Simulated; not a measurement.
Basis-set extrapolation for C₂H₇BSSi (PBE0-D4/def2-TZVP geometry, frozen core). Multiplicity 1, RHF reference.

```json
{"": "HF", "def2-TZVPP": "-790.993829", "def2-QZVPP": "-791.018349"}
{"": "MP2 correlation", "def2-TZVPP": "-0.763088", "def2-QZVPP": "-0.815685"}
{"": "CCSD(T) correlation", "def2-TZVPP": "-0.853428", "def2-QZVPP": "not run"}
```

Energies in hartree. Use E(X) = E(∞) + A·exp(−7.88·√X) for Hartree–Fock and E(X) = E(∞) + B·X^(−2.97) for correlation, with X = 3 and 4, and add CCSD(T) minus MP2 of the smaller set to the MP2 limit.

Question: What is the CCSD(T) energy at the basis-set limit?

Answer: HF limit: -791.018349 + (-0.024520) × 0.13774 = -791.02173. MP2 limit: -0.815685 + (-0.052597) × 0.74074 = -0.85465. Higher-order term: -0.853428 − (-0.763088) = -0.09034. Total: -791.96672 hartree, 313.7 kJ/mol below CCSD(T)/def2-TZVPP.

Wall-clock times of runs on this molecule (12 atoms): PBE0-D4/def2-TZVPP single point, 3.8 s; CCSD(T)/def2-TZVPP single point, 2.8 min. They ran on 4 threads of Arm Neoverse V1. The hosts were shared, so the times are rough. The program was a development build.
